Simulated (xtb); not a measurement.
xtb input (GFN2-xTB):

```bash
xtb mol.xyz --gfn 2 --sp --chrg -1 --uhf 0
```
mol.xyz:
```
11

C     -2.37805958     0.12344049    -0.29596244
C     -1.01015187     0.24465946     0.38502061
C      0.09658575    -0.26031063    -0.51771405
S      1.72286772    -0.09110790     0.20799352
H     -2.58521674    -0.92109662    -0.55362749
H     -3.19693647     0.47468765     0.34711559
H     -2.38524333     0.69140350    -1.23076968
H     -0.83133231     1.30130677     0.62339138
H     -1.10217967    -0.25536776     1.38132669
H     -0.03804079    -1.32593439    -0.74086579
H      2.32282013     0.84599116    -0.58253182
```

Output:

```
-----------------------------------------------------------
     |                   =====================                   |
     |                           x T B                           |
     |                   =====================                   |
     |                         S. Grimme                         |
     |          Mulliken Center for Theoretical Chemistry        |
     |                    University of Bonn                     |
      -----------------------------------------------------------

   xtb is free software: you can redistribute it and/or modify it under
   the terms of the GNU Lesser General Public License as published by
   the Free Software Foundation, either version 3 of the License, or
   (at your option) any later version.

   xtb is distributed in the hope that it will be useful,
   but WITHOUT ANY WARRANTY; without even the implied warranty of
   MERCHANTABILITY or FITNESS FOR A PARTICULAR PURPOSE.  See the
   GNU Lesser General Public License for more details.

   Cite this work as:
   * C. Bannwarth, E. Caldeweyher, S. Ehlert, A. Hansen, P. Pracht,
     J. Seibert, S. Spicher, S. Grimme, WIREs Comput. Mol. Sci., 2020, 11,
     e01493. DOI: 10.1002/wcms.1493

   for GFN2-xTB:
   * C. Bannwarth, S. Ehlert and S. Grimme., J. Chem. Theory Comput., 2019,
     15, 1652-1671. DOI: 10.1021/acs.jctc.8b01176
   for GFN1-xTB:
   * S. Grimme, C. Bannwarth, P. Shushkov, J. Chem. Theory Comput., 2017,
     13, 1989-2009. DOI: 10.1021/acs.jctc.7b00118
   for GFN0-xTB:
   * P. Pracht, E. Caldeweyher, S. Ehlert, S. Grimme, ChemRxiv, 2019, preprint.
     DOI: 10.26434/chemrxiv.8326202.v1
   for GFN-FF:
   * S. Spicher and S. Grimme, Angew. Chem. Int. Ed., 2020, 59, 15665-15673.
     DOI: 10.1002/anie.202004239

   for ALPB and GBSA implicit solvation:
   * S. Ehlert, M. Stahn, S. Spicher, S. Grimme, J. Chem. Theory Comput.,
     2021, 17, 4250-4261. DOI: 10.1021/acs.jctc.1c00471

   for ddCOSMO and CPCM-X implicit solvation:
   * M. Stahn, S. Ehlert, S. Grimme, J. Phys. Chem. A,
     2023, XX, XXXX-XXXX. DOI: 10.1021/acs.jpca.3c04382

   for DFT-D4:
   * E. Caldeweyher, C. Bannwarth and S. Grimme, J. Chem. Phys., 2017,
     147, 034112. DOI: 10.1063/1.4993215
   * E. Caldeweyher, S. Ehlert, A. Hansen, H. Neugebauer, S. Spicher,
     C. Bannwarth and S. Grimme, J. Chem. Phys., 2019, 150, 154122.
     DOI: 10.1063/1.5090222
   * E. Caldeweyher, J.-M. Mewes, S. Ehlert and S. Grimme, Phys. Chem. Chem. Phys.
     2020, 22, 8499-8512. DOI: 10.1039/D0CP00502A

   for sTDA-xTB:
   * S. Grimme and C. Bannwarth, J. Chem. Phys., 2016, 145, 054103.
     DOI: 10.1063/1.4959605

   in the mass-spec context:
   * V. Asgeirsson, C. Bauer and S. Grimme, Chem. Sci., 2017, 8, 4879.
[...]
         :: HOMO-LUMO gap              3.563483731763 eV    ::
         ::.................................................::
         :: SCC energy               -13.498107226367 Eh    ::
         :: -> isotropic ES            0.121695311364 Eh    ::
         :: -> anisotropic ES          0.002776915909 Eh    ::
         :: -> anisotropic XC          0.005766040441 Eh    ::
         :: -> dispersion             -0.006793940625 Eh    ::
         :: repulsion energy           0.137824155515 Eh    ::
         :: add. restraining           0.000000000000 Eh    ::
         :: total charge              -1.000000000000 e     ::
         :::::::::::::::::::::::::::::::::::::::::::::::::::::

           -------------------------------------------------
          |                Property Printout                |
           -------------------------------------------------

    * Orbital Energies and Occupations

         #    Occupation            Energy/Eh            Energy/eV
      -------------------------------------------------------------
         1        2.0000           -0.4795007             -13.0479
         2        2.0000           -0.4408475             -11.9961
         3        2.0000           -0.3916273             -10.6567
         4        2.0000           -0.3417513              -9.2995
         5        2.0000           -0.3346847              -9.1072
         6        2.0000           -0.3118090              -8.4848
         7        2.0000           -0.2880320              -7.8377
         8        2.0000           -0.2733292              -7.4377
         9        2.0000           -0.2651844              -7.2160
        10        2.0000           -0.2300023              -6.2587
        11        2.0000           -0.2096922              -5.7060
        12        2.0000           -0.1522785              -4.1437
        13        2.0000           -0.0820768              -2.2334 (HOMO)
        14                          0.0488788               1.3301 (LUMO)
        15                          0.0838893               2.2827
        16                          0.1941194               5.2823
        17                          0.2132595               5.8031
        18                          0.2232265               6.0743
        19                          0.2895870               7.8801
        20                          0.3021154               8.2210
        21                          0.3178815               8.6500
        22                          0.3290039               8.9527
        23                          0.3554090               9.6712
        24                          0.3987197              10.8497
       ...                                ...                  ...
        28                          0.7179865              19.5374
      -------------------------------------------------------------
                  HL-Gap            0.1309556 Eh            3.5635 eV
             Fermi-level           -0.0165990 Eh           -0.4517 eV

     #   Z          covCN         q      C6AA      α(0)
     1   6 C        3.749    -0.073    21.960     6.684
     2   6 C        3.829    -0.011    20.746     6.481
     3   6 C        2.874    -0.174    32.536     9.351
     4  16 S        1.928    -0.587   167.936    21.811
     5   1 H        0.924    -0.002     3.099     2.753
     6   1 H        0.923    -0.022     3.472     2.914
     7   1 H        0.924     0.002     3.016     2.716
     8   1 H        0.924    -0.032     3.682     3.001
     9   1 H        0.920    -0.062     4.387     3.276
    10   1 H        0.924    -0.110     5.932     3.809
    11   1 H        0.920     0.070     2.081     2.256

 Mol. C6AA /au·bohr⁶  :       1687.477171
 Mol. C8AA /au·bohr⁸  :      46962.732808
 Mol. α(0) /au        :         65.050056

Wiberg/Mayer (AO) data.
largest (>0.10) Wiberg bond orders for each atom

 ---------------------------------------------------------------------------
     #   Z sym  total        # sym  WBO       # sym  WBO       # sym  WBO
 ---------------------------------------------------------------------------
     1   6 C    3.991 --     2 C    1.005     7 H    0.990     5 H    0.989
                             6 H    0.988
     2   6 C    3.957 --     1 C    1.005     3 C    1.001     8 H    0.978
                             9 H    0.960
     3   6 C    3.204 --     4 S    1.165     2 C    1.001    10 H    0.961
     4  16 S    2.155 --     3 C    1.165    11 H    0.944
     5   1 H    1.000 --     1 C    0.989
     6   1 H    0.999 --     1 C    0.988
     7   1 H    1.000 --     1 C    0.990
     8   1 H    0.999 --     2 C    0.978
     9   1 H    0.996 --     2 C    0.960
    10   1 H    0.988 --     3 C    0.961
    11   1 H    0.995 --     4 S    0.944
 ---------------------------------------------------------------------------

Topologies differ in total number of bonds
Writing topology from bond orders to xtbtopo.mol

molecular dipole:
                 x           y           z       tot (Debye)
 q only:       -0.965       0.491      -0.167
   full:       -1.525       0.378       0.024       3.995
molecular quadrupole (traceless):
                xx          xy          yy          xz          yz          zz
 q only:       -6.697       1.580       3.403      -1.117      -0.884       3.294
  q+dip:       -8.434       2.120       5.527      -3.020      -0.649       2.906
   full:       -7.839       2.431       5.249      -2.880      -0.774       2.590

           -------------------------------------------------
          | TOTAL ENERGY              -13.360283070852 Eh   |
          | GRADIENT NORM               0.025608146972 Eh/α |
          | HOMO-LUMO GAP               3.563483731763 eV   |
           -------------------------------------------------

------------------------------------------------------------------------
------------------------------------------------------------------------
 total:
Note: The following floating-point exceptions are signalling: IEEE_UNDERFLOW_FLAG IEEE_DENORMAL
normal termination of xtb
 SCF:
```
